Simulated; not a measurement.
`FBBCl`. Total charge 0; spin multiplicity 1.

```xyz
6

F     1.2250    1.4376   -0.3701
B     0.8367    0.1803   -0.2145
B    -0.7960   -0.2025    0.0164
Cl   -1.3880   -0.3165    1.6541
H     1.7080   -0.6519   -0.2392
H    -1.5857   -0.4469   -0.8466
```

(1) List the harmonic frequencies (cm⁻¹, unscaled) at PBE0-D4/def2-TZVP. (Best estimate.)

(2) Is this a minimum?

(3) Give the ideal-gas thermochemistry at 298.15 K and 1 bar (rigid rotor, harmonic oscillator; point group C1, symmetry number 1).

Answers

(1) Computed: 87, 185, 276, 644, 796, 865, 893, 1070, 1124, 1352, 2560, 2631.

(2) Yes, all 12 modes are real.

(3) Zero-point energy 74.7 kJ/mol; H(298) − E = 90.3 kJ/mol; entropy 305.3 J/(mol·K), of which translation 163.2, rotation 106.1, vibration 36.0; G(298) − E = -0.7 kJ/mol. Modes under 100 cm⁻¹ are hindered rotations or soft bends, so the harmonic entropy is rough.

Wall-clock times of runs on this molecule (6 atoms): PBE0-D4/def2-TZVP relaxation, 7.5 s; PBE0-D4/def2-TZVP vibrational analysis, 21 s. They ran on 2 threads of AMD EPYC 9B45. The hosts were shared, so the times are rough. The program was a development build.
